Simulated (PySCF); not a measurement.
This PySCF input asks for the NMR shieldings of SMILES [F][GeH2][C@@H]1[SiH2][CH2][GeH2]1, C₂H₉FGe₂Si; the geometry comes from GFN2-xTB.

```python
import basis_set_exchange as bse
import numpy as np
from pyscf import gto, dft
from pyscf.prop import nmr

atoms = """
F     2.926485   -1.162344   -0.752502
Ge    2.048657    0.358866   -0.577100
C     0.609229    0.017142    0.692030
Si   -0.530670   -1.433738    0.135067
C    -1.926540   -0.185903   -0.302776
Ge   -0.922791    1.292260    0.562407
H     1.635326    0.619379   -2.004541
H     3.164559    1.289686   -0.155347
H     1.035783   -0.105281    1.685662
H    -0.070244   -2.222617   -1.007064
H    -0.874450   -2.273246    1.285765
H    -2.054561   -0.048811   -1.373408
H    -2.899773   -0.416297    0.118855
H    -1.447711    1.721717    1.912653
H    -0.697714    2.557179   -0.241612
"""
names = dict.fromkeys(["F", "Ge", "C", "Si", "H"], "pcSseg-1")
basis = {el: gto.basis.parse(bse.get_basis(n, elements=[el], fmt="nwchem")) for el, n in names.items()}
mol = gto.M(atom=atoms, basis=basis, charge=0, verbose=0)
mf = dft.RKS(mol, xc="PBE0")
mf.grids.level = 2
mf.grids.alignment = dft.numint.BLKSIZE   # the property module wants whole blocks of grid points
mf.conv_tol = 1e-9
mf.kernel()

calc = nmr.RKS(mf)   # GIAO
C = mf.mo_coeff
Co = C[:, mf.mo_occ > 0]
resp = mf.gen_response(singlet=True, hermi=2)
def vind(x):   # induced exchange potential for any number of trial vectors
    d = np.einsum("pi,xij,qj->xpq", C, 2 * x.reshape(-1, C.shape[1], Co.shape[1]), Co, optimize=True)
    return np.einsum("xpq,pi,qj->xij", resp(d - d.transpose(0, 2, 1)), C, Co, optimize=True).ravel()
mo1, _ = nmr.rhf.solve_mo1(calc, with_cphf=vind)
sigma = calc.kernel(mo1)
for i, s in enumerate(sigma):   # ppm
    print("%2d %-2s %9.2f" % (i, mol.atom_pure_symbol(i), np.trace(s) / 3))
```

Problem. What are the results?

Solution. 
```
 0 F     403.04
 1 Ge   1294.74
 2 C     182.65
 3 Si    375.89
 4 C     187.87
 5 Ge   1459.28
 6 H      26.07
 7 H      26.00
 8 H      30.38
 9 H      26.43
10 H      26.49
11 H      30.57
12 H      30.83
13 H      26.79
14 H      26.93
```

These numbers come from an equivalent density-fitted implementation of the same equations, which agrees with the script to about 0.01 ppm for H and up to a few tenths of a ppm for heavy atoms, so last digits may differ.

Relativistic effects, spin–orbit coupling among them, are left out; they matter for Ge and for the light atoms bonded to it.

Size and cost of the density-fitted run: 202 basis functions, 71 s wall time on 1 thread of an Arm Neoverse N1, shared host; peak memory 1 GiB.
